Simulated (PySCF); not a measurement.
Highest orbital energy against ionisation energy along group 16

Calculated with PySCF 2.14, no spin-orbit coupling. Each cell gives −ε(HOMO) / ΔSCF in eV; NIST values include spin-orbit coupling, (s) semi-empirical, (t) theoretical.

| species | UHF | LDA | PBE | PBE0 | r2SCAN | NIST (lowest levels) |
| --- | --- | --- | --- | --- | --- | --- |
| O⁺ (x2c-QZVPPall, spin-free X2C) | 36.205 / 34.569 | 26.439 / 35.582 | 26.359 / 35.271 | 28.970 / 35.305 | 27.291 / 35.477 | 35.121 |
| S⁺ (x2c-QZVPPall, spin-free X2C) | 23.454 / 22.711 | 17.880 / 23.392 | 17.907 / 23.301 | 19.477 / 23.369 | 18.452 / 23.495 | 23.338 |
| Se⁺ (x2c-QZVPPall, spin-free X2C) | 21.428 / 20.837 | 16.441 / 21.467 | 16.403 / 21.300 | 17.848 / 21.393 | 16.921 / 21.579 | 21.196 ± 0.01 |
| Te⁺ (x2c-QZVPPall, spin-free X2C) | 18.829 / 18.344 | 14.602 / 18.942 | 14.532 / 18.752 | 15.795 / 18.854 | 14.985 / 18.993 | 18.6 ± 0.4 |
| Po⁺ (x2c-QZVPPall, spin-free X2C) | 17.930 / 17.486 | 13.920 / 18.060 | 13.816 / 17.844 | 15.026 / 17.949 | 14.264 / 18.075 | 19.3 ± 1.7 (s) |

**Question.** How far is −ε(HOMO) from ΔSCF on average for each method, and why?

**Answer.** UHF 0.78 eV; LDA -5.63 eV; PBE -5.49 eV; PBE0 -3.95 eV; r2SCAN -5.14 eV. Hartree-Fock orbital energies lack relaxation and so exceed the ΔSCF value; semilocal functionals have convex E(N) from self-interaction, so their HOMO lies far too high; exact exchange moves hybrids part of the way back.
